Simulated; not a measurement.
Reactions of C2H5ClOSi, SMILES `C=C(Cl)O[SiH3]`.

Calculated with an electronic-structure code (gas phase, PBE0-D4/def2-TZVP geometries, no zero-point term in ΔE). CBS: MP2 limit from def2 TZ/QZ plus the TZ coupled-cluster correction, frozen cores. Elements past krypton have def2 core potentials. For Br, Ga, In outer-core shells are correlated without core-valence functions, which leaves a few kJ/mol of doubt a bond. Scalar relativity is left out up to krypton. One conformer a species, not always the lowest.

Question: Order these by ΔE at CCSD(T)/CBS, lowest first. (Best estimate.)
A. `C=C(Cl)O[SiH3]` → `O[SiH2]/C=C/Cl`
B. `C=C(Cl)O[SiH3]` + `[OH][In]([F])[F]` → `[F][In]([F])[O][SiH3]` + `C=C(O)Cl`
C. `C=C(Cl)O[SiH3]` + `[OH][Al]([OH])[Br]` → `[OH][Al]([Br])[O][SiH3]` + `C=C(O)Cl`
D. `C=C(Cl)O[SiH3]` + `[SH][GaH2]` → `[SiH3][GaH][SH]` + `C=C(O)Cl`

Answer: A (-74.3 kJ/mol), C (-19.6 kJ/mol), B (-9.6 kJ/mol), D (+63.5 kJ/mol).

Largest T1 diagnostic: 0.018, for `[OH][In]([F])[F]`.

Wall times of runs on species here: PBE0-D4/def2-TZVP vibrational analysis (7 runs), 30 s to 2.4 min each. They ran on 2 to 4 threads of various Arm Neoverse and Intel Xeon processors (where recorded). Some shared hosts; development build.
